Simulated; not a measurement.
Task: All-electron atom: Mt in [Rn] 5f14 6d7 7s2 (a chosen configuration; the ground configuration is not known). Calculated with a radial shooting solver on a logarithmic mesh with Libxc functionals: Dirac Kohn-Sham, LDA (Slater exchange, Perdew-Zunger correlation), spin-unpolarised, spherical densities, finite nucleus; open shells are shared between the two j in proportion to 2j + 1; Fermi nuclear charge, rms radius 6.02 fm (estimated from 0.836 A^(1/3) + 0.57 fm).

Spin-orbit splittings of the eigenvalues, e(l+1/2) - e(l-1/2), with zeta = 2 splitting/(2l+1) and mean radii in bohr:

shell  occ.  splitting (eV)  zeta (eV)  <r> j=l-1/2  <r> j=l+1/2
2p        6            9286       6191      0.03321      0.04606
3p        6            2230       1487       0.1039       0.1268
3d       10           394.7      157.9       0.1082       0.1145
4p        6           628.4      418.9       0.2364       0.2788
4d       10           104.5      41.79       0.2705       0.2819
4f       14           30.39      8.682       0.2616       0.2669
5p        6           176.5      117.7       0.4880       0.5731
5d       10           25.36      10.14       0.6108       0.6373
5f       14               ?          ?       0.7681       0.7878
6p        6           33.62      22.42        1.080        1.328
6d        7           2.231     0.8925        1.885        2.069

Estimate the 5f splitting.

Result: 4.927 eV (zeta = 1.408 eV).

The run behind this took 0.2 s (wall time) on one thread (processor not recorded).
